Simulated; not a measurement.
Reactions of `C[C]([GeH3])=[Se]`.

Program: an electronic-structure code. Geometries: PBE0-D4/def2-TZVP. ΔE: electronic, gas phase. CCSD(T)/CBS adds triple-zeta CCSD(T) − MP2 to the extrapolated MP2 energy (def2 sets, frozen cores). This one scheme is used for every species. Double bonds are as drawn, so ΔE can hold a change between cis and trans. Functionals use def2-TZVPP. For Ge, Se outer-core shells are correlated without core-valence functions, which leaves a few kJ/mol of doubt a bond. Scalar relativity is left out up to krypton. One conformer a species, not always the lowest.

```json
{"reaction": "`C[C]([GeH3])=[Se]` + H–F → `CC(F)=[Se]` + GeH₄", "CCSD(T)/CBS(def2) (kJ/mol)": "42"}
{"reaction": "`C[C]([GeH3])=[Se]` + `CC#CO` → `CC#C[O][GeH3]` + `CC=[Se]`", "CCSD(T)/CBS(def2) (kJ/mol)": "-46"}
{"reaction": "`C[C]([GeH3])=[Se]` + `CNBF` → `C[N]([GeH3])BF` + `CC=[Se]`", "CCSD(T)/CBS(def2) (kJ/mol)": "-13"}
{"reaction": "`C[C]([GeH3])=[Se]` + `CN[SiH2]O` → `C[N]([GeH3])[SiH2]O` + `CC=[Se]`", "CCSD(T)/CBS(def2) (kJ/mol)": "-20"}
{"reaction": "`C[C]([GeH3])=[Se]` + `CC[SiH2]C` → `C[SiH2][CH2][GeH3]` + `CC(C)=[Se]`", "CCSD(T)/CBS(def2) (kJ/mol)": "?"}
{"reaction": "`C[C]([GeH3])=[Se]` + `C[SiH2]O` → `C[SiH2][O][GeH3]` + `CC=[Se]`", "CCSD(T)/CBS(def2) (kJ/mol)": "?"}
{"reaction": "`C[C]([GeH3])=[Se]` + `C1COC1` → `CC1COC1` + `[GeH3][CH]=[Se]`", "CCSD(T)/CBS(def2) (kJ/mol)": "?"}
{"reaction": "`C[C]([GeH3])=[Se]` + `C/C=C\\F` → `F/C=[CH]/[GeH3]` + `CC(C)=[Se]`", "CCSD(T)/CBS(def2) (kJ/mol)": "-17"}
{"reaction": "`C[C]([GeH3])=[Se]` + `CB(C)F` → `C[B](F)[GeH3]` + `CC(C)=[Se]`", "CCSD(T)/CBS(def2) (kJ/mol)": "34"}
{"reaction": "`C[C]([GeH3])=[Se]` + `FC#C[SiH3]` → `[SiH3]C#[C][GeH3]` + `CC(F)=[Se]`", "CCSD(T)/CBS(def2) (kJ/mol)": "-117"}
```

(1) Fill in the missing values. (An estimate is asked.)

Largest T1 diagnostic: 0.016, for `CC(C)=[Se]`.

## Answers

(1) The calculation gave: `C[C]([GeH3])=[Se]` + `CC[SiH2]C` → `C[SiH2][CH2][GeH3]` + `CC(C)=[Se]`: -37.3 kJ/mol; `C[C]([GeH3])=[Se]` + `C[SiH2]O` → `C[SiH2][O][GeH3]` + `CC=[Se]`: -47.2 kJ/mol; `C[C]([GeH3])=[Se]` + `C1COC1` → `CC1COC1` + `[GeH3][CH]=[Se]`: +13.2 kJ/mol.

Wall times of runs on species here (2 to 14 atoms): PBE0-D4/def2-TZVPP single point (25 runs), 0.15 to 6.5 s each on 2 to 4 threads, plus one NVIDIA H100 GPU for 2 of the runs; PBE0-D4/def2-TZVP vibrational analysis (18 runs), 1.2 s to 5 min each on 2 to 4 threads, plus one NVIDIA H100 GPU for one of the runs. They ran on various AMD EPYC, Arm Neoverse and Intel Xeon processors (where recorded). Some hosts and some GPUs were shared with other jobs. The program was a development build.
